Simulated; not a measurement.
A set of 12 reactions (ligand exchange), with CCSD(T)/CBS values in kJ/mol:

| reaction | ΔE |
| --- | --- |
| `[CH3][Mg][OH]` + NH₃ → `[NH2][Mg][OH]` + CH₄ | -67.8 |
| `CO[SiH](F)S[SiH2]Cl` + H–F → `F[SiH](F)S[SiH2]Cl` + CH₃OH | -29.4 |
| `C#C[SiH](F)OC` + `C[SeH]` → `CO[SiH](F)[Se]C` + `C#C` | -19.8 |
| `[F][GaH][GaH2]` + HI → `[F][GaH][I]` + `[GaH3]` | -87.1 |
| `C#CBO` + `[SiH3]S` → `OBS[SiH3]` + `C#C` | -18.7 |
| `C[S][Ge][OH]` + H₂S → `[OH][Ge][SH]` + CH₃SH | 1.7 |
| `[NH2][Hf]([NH2])([OH])[OH]` + H–F → `[NH2][Hf]([OH])([OH])[F]` + NH₃ | -118.7 |
| `C[SiH2]B[NH][AlH2]` + HBr → `C[SiH2]BBr` + `[NH2][AlH2]` | 21.3 |
| `N[Si](F)([SiH3])S` + `NC(O)(O)F` → `NC(O)(F)O[SiH3]` + `N[SiH](F)S` | -88.6 |
| `CBCF` + `CCO` → `CBOCC` + `CF` | -151.6 |
| `C[SiH](N)[SiH2]N` + `O[SiH3]` → `C[SiH](N)O[SiH3]` + `N[SiH3]` | -143.8 |
| `OB(O)[O][GeH3]` + `FC(F)(F)[SeH]` → `OB(O)[Se]C(F)(F)F` + `[OH][GeH3]` | 75.5 |

Gas-phase electronic energies from the program, PBE0-D4/def2-TZVP geometries. CCSD(T)/CBS is the MP2 limit (def2-TZVPP, def2-QZVPP) plus CCSD(T) − MP2 in def2-TZVPP, frozen cores. This one scheme is used for every species. Functionals use def2-TZVPP. B3LYP here is the variant with VWN-RPA as its local correlation; programs differ in this. Elements past krypton have def2 core potentials. For Br, Ga, Ge, Hf, I, Mg, Se outer-core shells are correlated without core-valence functions, which leaves a few kJ/mol of doubt a bond. Scalar relativity is left out up to krypton. One conformer a species, not always the lowest.

(1) Give the mean, mean absolute and largest difference (level minus CCSD(T)/CBS, kJ/mol) for: B3LYP-D4, ωB97X-V, ωB97M-V, B2PLYP, PBE0, B3LYP, HF/def2-TZVPP, MP2/def2-TZVPP, SCS-MP2/def2-TZVPP, CCSD(T)/def2-TZVPP, HF/def2-QZVPP, MP2/def2-QZVPP, HF/CBS(def2), MP2/CBS(def2). (Best estimate.)

The largest T1 diagnostic in the set is 0.015, for `[NH2][Hf]([OH])([OH])[F]` (customary mark 0.02).

CCSD(T)/CBS is a level of theory with its own doubt, and the functionals carry their triple-zeta basis error, so these figures describe this set and don't rank the functionals.

Answers

(1) The calculation gave: 
| level | mean | mean absolute | largest |
| --- | --- | --- | --- |
| B3LYP-D4 | 0.5 | 3.7 | -9.8 |
| ωB97X-V | -0.6 | 3.9 | -12.9 |
| ωB97M-V | -0.6 | 3.3 | -9.6 |
| B2PLYP | -1.6 | 4.8 | -10.7 |
| PBE0 | 2.6 | 6.1 | 18.1 |
| B3LYP | -0.1 | 6.1 | -15.1 |
| HF/def2-TZVPP | -5.7 | 15.1 | -29.4 |
| MP2/def2-TZVPP | -2.4 | 3.9 | -10.7 |
| SCS-MP2/def2-TZVPP | -2.5 | 5.5 | -12.0 |
| CCSD(T)/def2-TZVPP | 0.6 | 1.9 | 6.3 |
| HF/def2-QZVPP | -6.2 | 15.9 | -32.1 |
| MP2/def2-QZVPP | -2.9 | 3.8 | -10.8 |
| HF/CBS(def2) | -6.3 | 16.0 | -32.5 |
| MP2/CBS(def2) | -3.0 | 4.2 | -10.7 |

Wall times of runs on species here (2 to 15 atoms): PBE0-D4/def2-TZVPP single point (45 runs), 0.15 to 8.5 s each on 2 to 4 threads, plus one NVIDIA H100 GPU for 5 of the runs; B97M-V/def2-TZVPP single point (34 runs), 0.45 to 16 s each on 2 to 4 threads; wB97M-V/def2-TZVPP single point (45 runs), 0.55 to 20 s each on 2 to 4 threads, plus one NVIDIA H100 GPU for 5 of the runs; MP2/def2-QZVPP single point (30 runs), 2.5 to 46 s each on 2 to 4 threads, plus one NVIDIA H100 GPU for 6 of the runs; CCSD(T)/def2-QZVPP single point (15 runs), 0.75 to 87 s each on 2 to 4 threads, plus one NVIDIA H100 GPU for one of the runs; PBE0-D4/def2-TZVP vibrational analysis (34 runs), 1.2 s to 5 min each on 2 to 4 threads. They ran on various AMD EPYC, Arm Neoverse and Intel Xeon processors (where recorded). Some hosts and some GPUs were shared, so the times are rough. The program was a development build.
